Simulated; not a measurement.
Mulliken charges of CH₅GaO₂, SMILES `C[O][GaH][OH]` from PBE/def2-TZVPP (PBE0-D4/def2-TZVP geometry).

| atom | x (Å) | y (Å) | z (Å) | charge (e) |
| --- | --- | --- | --- | --- |
| C1 | -0.139 | 1.437 | -0.481 | -0.124 |
| O2 | 0.324 | 0.231 | -1.043 | -0.332 |
| Ga3 | 0.339 | -1.301 | -0.157 | 0.384 |
| O4 | -0.294 | -1.142 | 1.506 | -0.372 |
| H5 | 0.668 | 2.178 | -0.485 | 0.091 |
| H6 | -0.494 | 1.323 | 0.549 | 0.095 |
| H7 | -0.963 | 1.832 | -1.086 | 0.091 |
| H8 | 0.858 | -2.601 | -0.814 | -0.005 |
| H9 | -0.299 | -1.957 | 2.010 | 0.173 |

Q: By hand: the dipole of these point charges (1 e Å = 4.8032 D).

A: Σ q r = (0.019, -0.165, 0.046) e Å, of length 0.172 e Å = 0.83 D.

Q: How does the dipole of the full density compare? (An estimate is asked.)

A: Computed: (0.006, -0.269, 0.147) e Å, 1.47 D; the point charges give 0.56 times that, at 14° from its direction.

Point charges leave out the atoms' own dipoles, such as those of lone pairs, and Mulliken's split depends on the basis, so the two needn't agree.

Wall times of runs on this molecule (9 atoms): PBE0-D4/def2-TZVPP single point, 3 s on 2 threads; PBE0-D4/def2-TZVP vibrational analysis, 2.4 min on one NVIDIA H100 GPU, with 2 threads. The processor was AMD EPYC 7R13. The hosts and some GPUs were shared, and the program was a development build.
